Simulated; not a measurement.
Valence configurations of Bh III (all share [Rn]). Calculated with a radial shooting solver on a logarithmic mesh with Libxc functionals: scalar-relativistic Kohn-Sham, r2SCAN, spin-polarised, spherical densities, finite nucleus; open shells are filled with parallel spins first (spin-orbit coupling, left out, can overturn this in heavy ions); meta-GGA in the generalised Kohn-Sham scheme; Fermi nuclear charge, rms radius 5.97 fm (estimated from 0.836 A^(1/3) + 0.57 fm). Energies are relative to 5f14 6d4 7s1; eigenvalues in eV for spin up.

valence               E (eV)  moment (Bohr magnetons)    e(5f)    e(6d)    e(7p)    e(7s)
5f14 6d4 7s1           0.000                        5  -55.719  -23.187        -  -24.358
5f14 6d3.5 7s1.5       1.528                        4  -56.884  -23.675        -  -24.549
5f14 6d4 7p1          10.336                        5  -57.698  -24.610  -15.048        -
5f14 6d3 7p2          20.307                        5  -61.768  -27.144  -16.747        -
5f13.5 6d4 7s1 7p0.5  21.592                        6  -61.076  -25.469  -15.008  -25.885
5f13 6d5 7s1          33.828                        7  -62.207  -24.878        -  -25.132
5f13 6d4 7s2          37.785                        5  -64.624  -25.971        -  -25.529
5f13 6d4 7s1 7p1      45.018                        7  -66.465  -27.745  -16.083  -27.358
5f12.5 6d5.5 7s1      54.739                        7  -65.563  -25.509        -  -25.382
5f12.5 6d4.5 7s2      56.803                        6  -67.940  -26.868        -  -25.932

NIST lists [Rn] 5f14 6d4 7s1 as the ground configuration; this level of theory agrees among the configurations tried. The energies are those of spherical high-spin densities, not of single terms.

Cost: 10 timed runs behind this took 0.52 to 0.79 s of wall time each (median 0.74 s), on one thread (processor not recorded).
